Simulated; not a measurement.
A structure relaxed at PBE-D4/def2-SVP, charge 0, singlet:

```tsv
atom	x (Å)	y (Å)	z (Å)
Al1	2.1871	-1.1343	-0.6525
N2	0.4868	-0.2150	-0.0923
C3	0.2215	1.0441	-0.5107
C4	-0.9903	1.6740	-0.2170
C5	-1.9504	0.9806	0.5341
C6	-1.6625	-0.3200	0.9734
C7	-0.4293	-0.8865	0.6433
H8	1.0272	1.5331	-1.0805
H9	-1.1702	2.6974	-0.5740
H10	-2.9142	1.4519	0.7794
H11	-2.3819	-0.8962	1.5717
H12	-0.1287	-1.8938	0.9712
Cl13	3.5296	0.5144	-0.8934
Cl14	1.6231	-2.1150	-2.4592
Cl15	2.5521	-2.4347	1.0064
```

Q: Give its formula, name or SMILES.

A: Al(py)Cl3 (C₅H₅AlCl₃N).

Q: Summarise the bond lengths by kind (pairs closer than 1.2 times the sum of covalent radii, bridged metal pairs left out).

A: 4 × C–C 1.40 Å; 3 × Al–Cl 2.13 to 2.14 Å; 2 × C–N 1.35 Å; 1 × Al–N 2.01 Å; 5 × C–H 1.10 Å.

Timing: the PBE-D4/def2-SVP relaxation behind this (15 atoms in its input) needed 11 s (wall time) on one NVIDIA H100 GPU, with 2 threads of AMD EPYC 7R13. The host and GPU were shared with other jobs. The program was a development build.
